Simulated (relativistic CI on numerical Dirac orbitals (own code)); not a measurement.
# Inner-shell lines of Sn¹⁶⁺

Method of calculation: Dirac-Coulomb-Breit CI, orbitals from a KLI potential per configuration, QED by a radiative potential, valence Slater integrals scaled by 0.9 (own radial code, finite nucleus).

CI space (outside the closed core 1s2 2s2 3s2 3p6 3d10): 2p6.4s2.4p4, 2p5.4s2.4p4.4d, 2p5.4s2.4p4.5s, 2p5.4s2.4p4.5d, 2p6.4s.4p5, 2p5.4s.4p5.4d, 2p5.4s.4p5.5d. Levels of other configurations are missing.

The table holds the strongest lines. The upper levels have an inner-shell vacancy. Auger decay, open to those above the ionisation limit, is not computed, and radiative decays to configurations outside the model are missing too. Absolute energies can be off by a few tenths of a per cent, so close lines can change order. LS names give the leading component, which can be well under half, for lower levels too. Brackets number the levels in order of energy.

| E (eV) | Upper | Lower | A (s⁻¹) | gA (s⁻¹) |
| --- | --- | --- | --- | --- |
| 3980.6 | 2p5.4s2.4p4.4d 3P°_2 [27] | 2p6.4s2.4p4 3P_2 [1] | 1.58e+13 | 7.91e+13 |
| 3982.7 | 2p5.4s.4p5.4d 5F_3 [134] | 2p6.4s.4p5 3P°_2 [6] | 1.21e+13 | 8.47e+13 |
| 3983.6 | 2p5.4s.4p5.4d 3D_3 [137] | 2p6.4s.4p5 3P°_2 [6] | 1.56e+13 | 1.09e+14 |
| 3984.2 | 2p5.4s2.4p4.4d 3D°_3 [37] | 2p6.4s2.4p4 3P_2 [1] | 3.85e+13 | 2.69e+14 |
| 3984.6 | 2p5.4s2.4p4.4d 3D°_2 [75] | 2p6.4s2.4p4 3P_1 [3] | 4.19e+13 | 2.09e+14 |
| 3985.0 | 2p5.4s2.4p4.4d 1F°_3 [85] | 2p6.4s2.4p4 1D_2 [4] | 4.67e+13 | 3.27e+14 |
| 3985.5 | 2p5.4s.4p5.4d 3P_2 [140] | 2p6.4s.4p5 3P°_2 [6] | 1.23e+13 | 6.16e+13 |
| 3985.8 | 2p5.4s2.4p4.4d 3D°_1 [80] | 2p6.4s2.4p4 3P_1 [3] | 2.00e+13 | 6.01e+13 |
| 3986.8 | 2p5.4s2.4p4.4d 1P°_1 [107] | 2p6.4s2.4p4 1S_0 [5] | 2.83e+13 | 8.48e+13 |
| 3986.9 | 2p5.4s.4p5.4d 3D_3 [145] | 2p6.4s.4p5 3P°_2 [6] | 7.94e+12 | 5.56e+13 |
| 3987.0 | 2p5.4s2.4p4.4d 3D°_1 [81] | 2p6.4s2.4p4 3P_1 [3] | 2.65e+13 | 7.95e+13 |
| 3987.1 | 2p5.4s.4p5.4d 3D_3 [146] | 2p6.4s.4p5 3P°_2 [6] | 8.95e+12 | 6.27e+13 |
| 3987.2 | 2p5.4s2.4p4.4d 1D°_2 [88] | 2p6.4s2.4p4 1D_2 [4] | 4.09e+13 | 2.04e+14 |
| 3987.3 | 2p5.4s2.4p4.4d 1F°_3 [89] | 2p6.4s2.4p4 1D_2 [4] | 7.34e+12 | 5.14e+13 |
| 3988.9 | 2p5.4s.4p5.4d 3D_2 [154] | 2p6.4s.4p5 3P°_2 [6] | 2.10e+13 | 1.05e+14 |
| 3989.7 | 2p5.4s.4p5.4d 3F_2 [157] | 2p6.4s.4p5 3P°_2 [6] | 1.02e+13 | 5.11e+13 |
| 3990.7 | 2p5.4s.4p5.4d 3P_1 [161] | 2p6.4s.4p5 3P°_2 [6] | 1.86e+13 | 5.58e+13 |
| 4145.7 | 2p5.4s2.4p4.5d 3D°_3 [243] | 2p6.4s2.4p4 3P_2 [1] | 1.49e+13 | 1.04e+14 |
| 4146.0 | 2p5.4s2.4p4.5d 3P°_2 [244] | 2p6.4s2.4p4 3P_2 [1] | 1.80e+13 | 9.02e+13 |
| 4146.2 | 2p5.4s2.4p4.5d 3P°_1 [245] | 2p6.4s2.4p4 3P_2 [1] | 2.16e+13 | 6.48e+13 |
| 4148.5 | 2p5.4s2.4p4.5d 1F°_3 [311] | 2p6.4s2.4p4 1D_2 [4] | 1.27e+13 | 8.87e+13 |
| 4148.5 | 2p5.4s.4p5.5d 3D_3 [354] | 2p6.4s.4p5 3P°_2 [6] | 1.11e+13 | 7.74e+13 |
| 4148.6 | 2p5.4s2.4p4.5d 1P°_1 [323] | 2p6.4s2.4p4 1S_0 [5] | 2.35e+13 | 7.06e+13 |
| 4148.8 | 2p5.4s.4p5.5d 3P_2 [356] | 2p6.4s.4p5 3P°_2 [6] | 1.22e+13 | 6.10e+13 |
| 4206.1 | 2p5.4s2.4p4.4d 3D°_2 [408] | 2p6.4s2.4p4 3P_1 [3] | 1.16e+13 | 5.79e+13 |
| 4206.3 | 2p5.4s.4p5.4d 5P_1 [467] | 2p6.4s.4p5 3P°_2 [6] | 2.59e+13 | 7.76e+13 |
| 4207.0 | 2p5.4s2.4p4.4d 3P°_2 [366] | 2p6.4s2.4p4 3P_2 [1] | 2.69e+13 | 1.35e+14 |
| 4207.7 | 2p5.4s.4p5.4d 5P_2 [470] | 2p6.4s.4p5 3P°_2 [6] | 1.13e+13 | 5.66e+13 |
| 4207.7 | 2p5.4s2.4p4.4d 3D°_1 [370] | 2p6.4s2.4p4 3P_2 [1] | 2.33e+13 | 6.98e+13 |
| 4208.8 | 2p5.4s.4p5.4d 3D_3 [473] | 2p6.4s.4p5 3P°_2 [6] | 1.64e+13 | 1.14e+14 |
| 4209.6 | 2p5.4s2.4p4.4d 3P°_2 [423] | 2p6.4s2.4p4 1D_2 [4] | 1.15e+13 | 5.73e+13 |
| 4210.0 | 2p5.4s2.4p4.4d 1F°_3 [429] | 2p6.4s2.4p4 1D_2 [4] | 3.30e+13 | 2.31e+14 |
| 4210.5 | 2p5.4s2.4p4.4d 3D°_3 [389] | 2p6.4s2.4p4 3P_2 [1] | 2.65e+13 | 1.86e+14 |
| 4211.0 | 2p5.4s.4p5.4d 3D_2 [476] | 2p6.4s.4p5 3P°_2 [6] | 1.37e+13 | 6.84e+13 |
| 4216.9 | 2p5.4s.4p5.4d 3D_3 [487] | 2p6.4s.4p5 3P°_2 [6] | 9.10e+12 | 6.37e+13 |

Time and hardware: the run behind this took 1.7 s on one thread (processor not recorded).
